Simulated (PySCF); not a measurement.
PySCF input for TiOF2, SMILES [O]=[Ti]([F])[F], multiplicity 1, PBE/def2-TZVPD. Geometry: B3LYP-D3(BJ)/def2-SVP. The multiplicity is an assumed one; other spin states were not compared.

```python
import numpy as np
from pyscf import gto, scf, dft, lo
from pyscf.data import radii
from pyscf.prop.polarizability import rks as pol

mol = gto.M(
    atom='''
    Ti    0.12674211   -0.03235986   -0.00000000
    O    -0.11606093   -1.60746332    0.00000000
    F    -0.10332439    0.75397908    1.57815003
    F    -0.10332439    0.75397908   -1.57815004
    ''',
    basis='def2-TZVPD',
    charge=0,
    spin=0,
    symmetry=True,
    max_memory=1600,
    verbose=4,
)
mf = dft.RKS(mol, xc='pbe').density_fit(auxbasis='def2-universal-jkfit')
mf.grids.level = 3
mf.conv_tol = 1e-10
mf.max_cycle = 100
mf.kernel()
mf.analyze()

# [left out here: the lines that compute and print the populations, bond orders and multipoles]
```

Log of the run:

```
[...]
MO #66 (A' #42), energy= 0.56132404725449 occ= 0
MO #67 (A" #25), energy= 0.571313824751471 occ= 0
MO #68 (A' #43), energy= 0.598480113762389 occ= 0
MO #69 (A" #26), energy= 0.62118354853012 occ= 0
MO #70 (A' #44), energy= 0.621195367759617 occ= 0
MO #71 (A" #27), energy= 0.638102476521233 occ= 0
MO #72 (A' #45), energy= 0.638956978063848 occ= 0
MO #73 (A' #46), energy= 0.727432838274917 occ= 0
MO #74 (A" #28), energy= 0.729108173233808 occ= 0
MO #75 (A' #47), energy= 0.74267390737357 occ= 0
MO #76 (A' #48), energy= 0.775000803613455 occ= 0
MO #77 (A" #29), energy= 0.802694663456102 occ= 0
MO #78 (A' #49), energy= 0.817552424834484 occ= 0
MO #79 (A" #30), energy= 0.824905578393621 occ= 0
MO #80 (A' #50), energy= 0.873463426524928 occ= 0
MO #81 (A" #31), energy= 0.899990067151748 occ= 0
MO #82 (A' #51), energy= 1.00147326249724 occ= 0
MO #83 (A' #52), energy= 1.01522003869693 occ= 0
MO #84 (A" #32), energy= 1.04234462843116 occ= 0
MO #85 (A" #33), energy= 1.06273838853447 occ= 0
MO #86 (A' #53), energy= 1.12299152911435 occ= 0
MO #87 (A' #54), energy= 1.13694206844361 occ= 0
MO #88 (A' #55), energy= 1.41932344866398 occ= 0
MO #89 (A" #34), energy= 1.47442966757629 occ= 0
MO #90 (A' #56), energy= 1.4903998467299 occ= 0
MO #91 (A" #35), energy= 1.5051803208735 occ= 0
MO #92 (A' #57), energy= 1.53956690700541 occ= 0
MO #93 (A" #36), energy= 1.58080736023551 occ= 0
MO #94 (A" #37), energy= 1.59535429544336 occ= 0
MO #95 (A' #58), energy= 1.61877760348882 occ= 0
MO #96 (A" #38), energy= 1.71006738180779 occ= 0
MO #97 (A' #59), energy= 1.7393681358519 occ= 0
MO #98 (A' #60), energy= 1.76979046837301 occ= 0
MO #99 (A" #39), energy= 1.83148008049717 occ= 0
MO #100 (A' #61), energy= 1.85545199620881 occ= 0
MO #101 (A' #62), energy= 1.89494297391148 occ= 0
MO #102 (A' #63), energy= 1.92750991615171 occ= 0
MO #103 (A" #40), energy= 1.93612130351386 occ= 0
MO #104 (A' #64), energy= 2.05851880567995 occ= 0
MO #105 (A" #41), energy= 2.15705642832505 occ= 0
MO #106 (A' #65), energy= 2.16123120460823 occ= 0
MO #107 (A" #42), energy= 2.18518199947124 occ= 0
MO #108 (A' #66), energy= 2.19409333965231 occ= 0
MO #109 (A' #67), energy= 2.20240030853473 occ= 0
MO #110 (A" #43), energy= 2.22782185203416 occ= 0
MO #111 (A' #68), energy= 2.32587285629731 occ= 0
MO #112 (A' #69), energy= 2.37894748935573 occ= 0
MO #113 (A" #44), energy= 2.38356021815461 occ= 0
MO #114 (A" #45), energy= 2.47582896405619 occ= 0
MO #115 (A' #70), energy= 2.53397607640037 occ= 0
MO #116 (A' #71), energy= 2.75469097892754 occ= 0
MO #117 (A" #46), energy= 2.80957892327691 occ= 0
MO #118 (A' #72), energy= 2.86951399950811 occ= 0
MO #119 (A" #47), energy= 2.88916945102967 occ= 0
MO #120 (A' #73), energy= 2.95568111379497 occ= 0
MO #121 (A' #74), energy= 3.23915390391385 occ= 0
MO #122 (A" #48), energy= 3.25412566620258 occ= 0
MO #123 (A" #49), energy= 3.34621390425455 occ= 0
MO #124 (A' #75), energy= 3.40397750585492 occ= 0
MO #125 (A" #50), energy= 3.75932204362555 occ= 0
MO #126 (A' #76), energy= 3.76106179497574 occ= 0
MO #127 (A" #51), energy= 4.03334187969213 occ= 0
MO #128 (A' #77), energy= 4.06552450432316 occ= 0
MO #129 (A' #78), energy= 4.21241052864628 occ= 0
MO #130 (A' #79), energy= 4.99954229484073 occ= 0
MO #131 (A" #52), energy= 5.00039056317943 occ= 0
MO #132 (A" #53), energy= 5.04567634263335 occ= 0
MO #133 (A' #80), energy= 5.06189545022972 occ= 0
MO #134 (A' #81), energy= 5.30212521574084 occ= 0
MO #135 (A" #54), energy= 5.34437636907978 occ= 0
MO #136 (A' #82), energy= 5.67485276066049 occ= 0
MO #137 (A" #55), energy= 6.25107109087837 occ= 0
MO #138 (A' #83), energy= 6.26429639842602 occ= 0
MO #139 (A' #84), energy= 6.43721714759494 occ= 0
MO #140 (A" #56), energy= 6.47113865033968 occ= 0
MO #141 (A" #57), energy= 6.71674533814926 occ= 0
MO #142 (A" #58), energy= 6.72139211969653 occ= 0
MO #143 (A' #85), energy= 6.72143311781603 occ= 0
MO #144 (A' #86), energy= 6.7216357192158 occ= 0
MO #145 (A" #59), energy= 6.72220797433363 occ= 0
MO #146 (A' #87), energy= 6.72556576182659 occ= 0
MO #147 (A' #88), energy= 6.72985393517251 occ= 0
MO #148 (A" #60), energy= 6.72986583086897 occ= 0
MO #149 (A' #89), energy= 6.7656450434016 occ= 0
MO #150 (A' #90), energy= 6.80118763199629 occ= 0
MO #151 (A" #61), energy= 6.8076791727915 occ= 0
MO #152 (A" #62), energy= 6.86267175742199 occ= 0
MO #153 (A' #91), energy= 6.90993409049946 occ= 0
MO #154 (A" #63), energy= 6.95253578843846 occ= 0
MO #155 (A' #92), energy= 6.97759209385422 occ= 0
MO #156 (A" #64), energy= 8.28885029583745 occ= 0
MO #157 (A' #93), energy= 8.29316025205633 occ= 0
MO #158 (A' #94), energy= 8.29817711453053 occ= 0
MO #159 (A" #65), energy= 8.29866622440976 occ= 0
MO #160 (A' #95), energy= 8.34426191790257 occ= 0
MO #161 (A" #66), energy= 8.36727902120075 occ= 0
MO #162 (A' #96), energy= 8.37529236843319 occ= 0
MO #163 (A" #67), energy= 8.43987422175261 occ= 0
MO #164 (A" #68), energy= 8.69013212760763 occ= 0
MO #165 (A' #97), energy= 8.70419706382577 occ= 0
MO #166 (A' #98), energy= 43.2367934978243 occ= 0
MO #167 (A" #69), energy= 56.4729654709664 occ= 0
MO #168 (A' #99), energy= 56.5542442467796 occ= 0
 ** Mulliken pop on meta-lowdin orthogonal AOs  **
 ** Mulliken pop  **
pop of  0 Ti 1s           2.00000
pop of  0 Ti 2s           1.99980
pop of  0 Ti 3s           1.99944
pop of  0 Ti 4s           0.17279
pop of  0 Ti 5s           0.00125
pop of  0 Ti 6s           0.00022
pop of  0 Ti 2px          1.99996
pop of  0 Ti 2py          1.99995
pop of  0 Ti 2pz          1.99995
pop of  0 Ti 3px          1.99979
pop of  0 Ti 3py          1.99817
pop of  0 Ti 3pz          1.99918
pop of  0 Ti 4px          0.00615
pop of  0 Ti 4py          0.00298
pop of  0 Ti 4pz          0.00422
pop of  0 Ti 5px          0.00077
pop of  0 Ti 5py          0.00091
pop of  0 Ti 5pz          0.00206
pop of  0 Ti 6px          0.00035
pop of  0 Ti 6py          0.00018
pop of  0 Ti 6pz          0.00016
pop of  0 Ti 3dxy         0.55735
pop of  0 Ti 3dyz         0.59060
pop of  0 Ti 3dz^2        0.43600
pop of  0 Ti 3dxz         0.27606
pop of  0 Ti 3dx2-y2      0.50973
pop of  0 Ti 4dxy         0.00066
pop of  0 Ti 4dyz         0.00164
pop of  0 Ti 4dz^2        0.00269
pop of  0 Ti 4dxz         0.00053
pop of  0 Ti 4dx2-y2      0.00506
pop of  0 Ti 5dxy         0.00025
pop of  0 Ti 5dyz         0.00065
pop of  0 Ti 5dz^2        0.00042
pop of  0 Ti 5dxz         0.00016
pop of  0 Ti 5dx2-y2      0.00027
pop of  0 Ti 6dxy         0.00012
pop of  0 Ti 6dyz         0.00020
pop of  0 Ti 6dz^2        0.00026
pop of  0 Ti 6dxz         0.00012
pop of  0 Ti 6dx2-y2      0.00013
pop of  0 Ti 4f-3         0.00068
pop of  0 Ti 4f-2         0.00083
pop of  0 Ti 4f-1         0.00114
pop of  0 Ti 4f+0         0.00207
pop of  0 Ti 4f+1         0.00105
pop of  0 Ti 4f+2         0.00126
pop of  0 Ti 4f+3         0.00106
pop of  1 O 1s            1.99994
pop of  1 O 2s            1.85289
pop of  1 O 3s            0.00460
pop of  1 O 4s            0.00009
pop of  1 O 5s            0.00042
pop of  1 O 6s            0.00022
pop of  1 O 2px           1.49444
pop of  1 O 2py           1.46295
pop of  1 O 2pz           1.62856
pop of  1 O 3px           0.00191
pop of  1 O 3py           0.00117
pop of  1 O 3pz           0.00308
pop of  1 O 4px           0.00010
pop of  1 O 4py           0.00089
pop of  1 O 4pz           0.00008
pop of  1 O 5px           0.00005
pop of  1 O 5py           0.00013
pop of  1 O 5pz           0.00019
pop of  1 O 3dxy          0.00274
pop of  1 O 3dyz          0.00245
pop of  1 O 3dz^2         0.00061
pop of  1 O 3dxz          0.00011
pop of  1 O 3dx2-y2       0.00194
pop of  1 O 4dxy          0.00070
pop of  1 O 4dyz          0.00055
pop of  1 O 4dz^2         0.00022
pop of  1 O 4dxz          0.00010
pop of  1 O 4dx2-y2       0.00036
pop of  1 O 5dxy          0.00040
pop of  1 O 5dyz          0.00033
pop of  1 O 5dz^2         0.00027
pop of  1 O 5dxz          0.00009
pop of  1 O 5dx2-y2       0.00015
pop of  1 O 4f-3          0.00005
pop of  1 O 4f-2          0.00000
pop of  1 O 4f-1          0.00004
pop of  1 O 4f+0          0.00003
pop of  1 O 4f+1          0.00001
pop of  1 O 4f+2          0.00003
pop of  1 O 4f+3          0.00005
pop of  2 F 1s            1.99995
pop of  2 F 2s            1.91890
pop of  2 F 3s            0.00251
pop of  2 F 4s            0.00024
pop of  2 F 5s            0.00008
pop of  2 F 6s            0.00007
pop of  2 F 2px           1.84055
pop of  2 F 2py           1.87717
pop of  2 F 2pz           1.82229
pop of  2 F 3px           0.00317
pop of  2 F 3py           0.00268
pop of  2 F 3pz           0.00203
pop of  2 F 4px           0.00022
pop of  2 F 4py           0.00021
pop of  2 F 4pz           0.00035
pop of  2 F 5px           0.00030
pop of  2 F 5py           0.00044
pop of  2 F 5pz           0.00043
pop of  2 F 3dxy          0.00028
pop of  2 F 3dyz          0.00117
pop of  2 F 3dz^2         0.00134
pop of  2 F 3dxz          0.00117
pop of  2 F 3dx2-y2       0.00024
pop of  2 F 4dxy          0.00015
pop of  2 F 4dyz          0.00039
pop of  2 F 4dz^2         0.00052
pop of  2 F 4dxz          0.00061
pop of  2 F 4dx2-y2       0.00016
pop of  2 F 5dxy          0.00012
pop of  2 F 5dyz          0.00015
pop of  2 F 5dz^2         0.00034
pop of  2 F 5dxz          0.00042
pop of  2 F 5dx2-y2       0.00022
pop of  2 F 4f-3          0.00000
pop of  2 F 4f-2          0.00001
pop of  2 F 4f-1          0.00002
pop of  2 F 4f+0          0.00001
pop of  2 F 4f+1          0.00001
pop of  2 F 4f+2          0.00001
pop of  2 F 4f+3          0.00000
pop of  3 F 1s            1.99995
pop of  3 F 2s            1.91890
pop of  3 F 3s            0.00251
pop of  3 F 4s            0.00024
pop of  3 F 5s            0.00008
pop of  3 F 6s            0.00007
pop of  3 F 2px           1.84055
pop of  3 F 2py           1.87717
pop of  3 F 2pz           1.82229
pop of  3 F 3px           0.00317
pop of  3 F 3py           0.00268
pop of  3 F 3pz           0.00203
pop of  3 F 4px           0.00022
pop of  3 F 4py           0.00021
pop of  3 F 4pz           0.00035
pop of  3 F 5px           0.00030
pop of  3 F 5py           0.00044
pop of  3 F 5pz           0.00043
pop of  3 F 3dxy          0.00028
pop of  3 F 3dyz          0.00117
pop of  3 F 3dz^2         0.00134
pop of  3 F 3dxz          0.00117
pop of  3 F 3dx2-y2       0.00024
pop of  3 F 4dxy          0.00015
pop of  3 F 4dyz          0.00039
pop of  3 F 4dz^2         0.00052
pop of  3 F 4dxz          0.00061
pop of  3 F 4dx2-y2       0.00016
pop of  3 F 5dxy          0.00012
pop of  3 F 5dyz          0.00015
pop of  3 F 5dz^2         0.00034
pop of  3 F 5dxz          0.00042
pop of  3 F 5dx2-y2       0.00022
pop of  3 F 4f-3          0.00000
pop of  3 F 4f-2          0.00001
pop of  3 F 4f-1          0.00002
pop of  3 F 4f+0          0.00001
pop of  3 F 4f+1          0.00001
pop of  3 F 4f+2          0.00001
pop of  3 F 4f+3          0.00000
 [note: PySCF takes these on meta-Lowdin orbitals]
 ** Mulliken atomic charges  **
charge of    0Ti =      1.42072
charge of    1O =     -0.46292
charge of    2F =     -0.47890
charge of    3F =     -0.47890
Dipole moment(X, Y, Z, Debye):  1.87713,  1.09404,  0.00000
Mulliken charges [ 1.7696 -0.6236 -0.573  -0.573 ] spin [0. 0. 0. 0.]
lowdin charges [ 1.096  -0.3453 -0.3753 -0.3753] spin [0. 0. 0. 0.]
meta_lowdin charges [ 1.4207 -0.4629 -0.4789 -0.4789] spin [0. 0. 0. 0.]
IAO charges [ 1.4464 -0.4834 -0.4815 -0.4815] spin [0. 0. 0. 0.]
bond order Ti1-O2: Mayer 2.017, Wiberg (Lowdin) 3.052
bond order Ti1-F3: Mayer 0.697, Wiberg (Lowdin) 1.610
bond order O2-F3: Mayer 0.073, Wiberg (Lowdin) 0.184
bond order Ti1-F4: Mayer 0.697, Wiberg (Lowdin) 1.610
bond order O2-F4: Mayer 0.073, Wiberg (Lowdin) 0.184
dipole / D [1.8771 1.094  0.    ] traceless quadrupole (Buckingham) / D A [[11.1404 -0.3345  0.    ]
 [-0.3345 -5.0332  0.    ]
 [ 0.      0.     -6.1072]]
ESP charges [ 1.5255 -0.603  -0.4613 -0.4613]
Isotropic polarizability 33.729478069
Polarizability anisotropy 16.2947125607
```

Self-consistency was reached.

Cost: roughly 19 core-seconds.
